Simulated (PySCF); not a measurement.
**Finite-field polarisability of Tl+ (thallium, charge +1)**

[Xe] 4f14 5d10 6s2, closed-shell 1S. Calculation: PySCF 2.14, in aug-cc-pVDZ-PP with ECP60MDF (5s4p3d, 32 functions); a scalar-relativistic core potential. Frozen: 5s2 5p6 5d10. Energy changes in a uniform field (μhartree):

```
axis  F (au)        HF       MP2      CCSD   CCSD(T)
   x  0.0029   -99.256   -96.535   -94.850   -94.850
   x  0.0058  -397.113  -386.227  -379.486  -379.486
```

(1) Derive α along x at CCSD(T) from the two fields.

(2) And the mean polarisability at each level?

A double-zeta set is small for polarisabilities.

Answers

(1) With ΔE = −αF²/2 − γF⁴/24, α = −(16 ΔE(F) − ΔE(2F))/(6F²) = 22.55 bohr³.

(2) HF 23.60, MP2 22.96, CCSD 22.55, CCSD(T) 22.55 bohr³.
